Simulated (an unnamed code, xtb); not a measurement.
One start relaxed at several levels (xtb for GFN2-xTB, else the unnamed code in def2-TZVP; the unnamed code runs restricted): Si(OH)4 (intended: SMILES O[Si](O)(O)O), all coordinates scaled by 0.88.

```xyz
9

O     -1.2546     0.1727    -0.6651
Si     0.0011    -0.0003    -0.0046
O     -0.2695    -0.0010     1.3997
O      0.5696    -1.2091    -0.5160
O      0.9639     1.0311    -0.2325
H     -1.8066     0.7138    -0.3399
H      0.3685     0.1210     1.9295
H      0.0758    -1.8816    -0.5968
H      1.3518     1.0535    -0.9743
```
Charge 0, spin multiplicity 1.

Bonds are judged by distance (1.2 times the sum of covalent radii, 1.32 for bridging hydrogen, 1.5 where pieces are held stiffly; atoms across a flat four-ring of two O, N, S or halogen bridges, and doubly bridged s-block atoms, are not joined).

```
level     first stationary point  lowering from it (kcal/mol)  final structure  point group  O–Si bonds (Å)  O–H bonds (Å)  lowest mode (cm⁻¹)  rough cost (core-s, shared machine)
--------  ----------------------  ---------------------------  ---------------  -----------  --------------  -------------  ------------------  -----------------------------------
GFN2-xTB                 minimum                          0.0       same bonds           S4           1.625          0.952                 203                                    -
PBE                      minimum                          0.0       same bonds           S4           1.649          0.970                 186                                  200
PBE0                     minimum                          0.0       same bonds           S4             [?]            [?]                 [?]                                  300
```

### Question
Estimate the withheld PBE0 entries.

### Answer

- PBE0, O–Si bonds (Å): 1.631
- PBE0, O–H bonds (Å): 0.958
- PBE0, lowest mode (cm⁻¹): 194
